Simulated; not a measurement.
Start from `CC(C)[SiH2]O` and change one atom or group to get `C[CH](C)[GaH2]`.

PBE0-D4/def2-TZVP geometries, multiplicity 1. Each molecule was computed in one conformer, which needn't be the lowest.

Scalar relativity is left out up to krypton.

```json
{"property": "HOMO energy (ωB97M-V/def2-TZVPP) / eV", "`CC(C)[SiH2]O`": "-10.01"}
{"property": "size of the dipole moment (PBE/def2-TZVPP) / D", "`CC(C)[SiH2]O`": "1.52"}
{"property": "LUMO energy (ωB97M-V/def2-TZVPP) / eV", "`CC(C)[SiH2]O`": "1.85"}
{"property": "HOMO energy (PBE0/def2-TZVPP) / eV", "`CC(C)[SiH2]O`": "-7.77"}
{"property": "zero-point energy (PBE0-D4/def2-TZVP) / kJ/mol", "`CC(C)[SiH2]O`": "327.1"}
{"property": "HOMO–LUMO gap (PBE0/def2-TZVPP) / eV", "`CC(C)[SiH2]O`": "8.07"}
```

Question: Give the same properties after the change, and the shifts. (An estimate is asked.)

Answer: the program gave:
```tsv
property	`C[CH](C)[GaH2]`	shift
HOMO energy (ωB97M-V/def2-TZVPP) / eV	-9.35	0.66
size of the dipole moment (PBE/def2-TZVPP) / D	0.82	-0.70
LUMO energy (ωB97M-V/def2-TZVPP) / eV	0.20	-1.65
HOMO energy (PBE0/def2-TZVPP) / eV	-7.18	0.59
zero-point energy (PBE0-D4/def2-TZVP) / kJ/mol	276.9	-50.2
HOMO–LUMO gap (PBE0/def2-TZVPP) / eV	5.73	-2.34
```

With PBE0 the HOMO rises by 0.59 eV and the LUMO falls by 1.75 eV, so the gap narrows by about 2.34 eV. PBE moves the HOMO by 0.43 eV and ωB97M-V by 0.66 eV. The zero-point energy changes by -50.2 kJ/mol with -6 modes. Dipoles are sizes alone; their direction can turn.

Positive LUMOs are unbound, so they and the gaps depend on the basis.

Wall times of runs on species here (13 to 15 atoms): PBE0-D4/def2-TZVPP single point (2 runs), 3 to 3.4 s each; B97M-V/def2-TZVPP single point (2 runs), 9 to 10 s each; wB97M-V/def2-TZVPP single point (2 runs), 12 to 13 s each; PBE0-D4/def2-TZVP relaxation (2 runs), 35 s to 1.8 min each; PBE0-D4/def2-TZVP vibrational analysis (2 runs), 2.5 to 3.4 min each. They ran on 4 threads of Arm Neoverse V2. The hosts were shared, so the times are rough. The program was a development build.
